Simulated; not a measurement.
Reactions of C$_{2}$H$_{6}$ClFSi (`FC([SiH3])CCl`).

Program: an electronic-structure code. Geometries: PBE0-D4/def2-TZVP. ΔE: electronic, gas phase. CCSD(T)/CBS is the MP2 limit (def2-TZVPP, def2-QZVPP) plus CCSD(T) − MP2 in def2-TZVPP, frozen cores. This one scheme is used for every species. DFT in def2-TZVPP. def2 core potentials past Kr. For Se, Y outer-core shells are correlated without core-valence functions, which leaves a few kJ/mol of doubt a bond. Scalar relativity is left out up to krypton. Each species was taken in one conformer, which may not be the lowest.

```tsv
reaction	CCSD/CBS(def2) (kcal/mol)	ωB97M-V (kcal/mol)	MP2/CBS(def2) (kcal/mol)	PBE-D4 (kcal/mol)	CCSD(T)/CBS(def2) (kcal/mol)
`FC([SiH3])CCl` + `O=C[SeH]` → `O=C([SiH3])[SeH]` + `FCCCl`	-4.1	-3.1	-4.7	-3.9	-4.5
`FC([SiH3])CCl` + `BC` → `BCCCl` + `FC[SiH3]`	2.3	2.9	2.6	3.3	2.6
`FC([SiH3])CCl` + `C=CCS` → `C=CCS[SiH3]` + `FCCCl`	-20.7	-19.9	-22.4	-20.0	-20.8
`FC([SiH3])CCl` + `N[SiH2][SiH2]Cl` → `[SiH3]N[SiH2][SiH2]Cl` + `FCCCl`	-19.3	-18.2	-19.7	-15.9	-19.0
`FC([SiH3])CCl` + `OBF` → `FBO[SiH3]` + `FCCCl`	-27.2	-25.3	-26.9	-21.6	-26.2
`FC([SiH3])CCl` + H₂O → `OCC(F)[SiH3]` + HCl	4.2	2.9	6.2	3.8	4.6
`FC([SiH3])CCl` + `C=C[SiH3]` → `C=C([SiH3])CCl` + `FC[SiH3]`	0.4	0.5	-0.6	-0.1	0.2
`FC([SiH3])CCl` + `C[SiH2]CF` → `C[SiH]([SiH3])CF` + `FCCCl`	-6.1	-4.7	-5.1	-7.9	-6.1
`FC([SiH3])CCl` + `BS` → `BSC(F)[SiH3]` + `CCl`	3.6	3.4	2.6	1.9	3.1
`FC([SiH3])CCl` + `C[N](C)[Y]([OH])[OH]` → `C[N](C)[Y]([OH])[O][SiH3]` + `FCCCl`	-34.3	-32.1	-33.8	-28.9	-33.4
```

Largest T1 diagnostic: 0.015, for `O=C([SiH3])[SeH]`.

Wall-clock times of runs on species here (2 to 17 atoms): PBE-D4/def2-TZVPP single point (25 runs), 0.25 to 6 s each on 2 to 4 threads, plus one NVIDIA H100 GPU for 2 of the runs; PBE0-D4/def2-TZVP vibrational analysis (18 runs), 0.8 s to 4 min each on 2 to 4 threads, plus one NVIDIA H100 GPU for one of the runs. They ran on various AMD EPYC, Arm Neoverse and Intel Xeon processors (where recorded). Some hosts and some GPUs were shared, and the program was a development build.
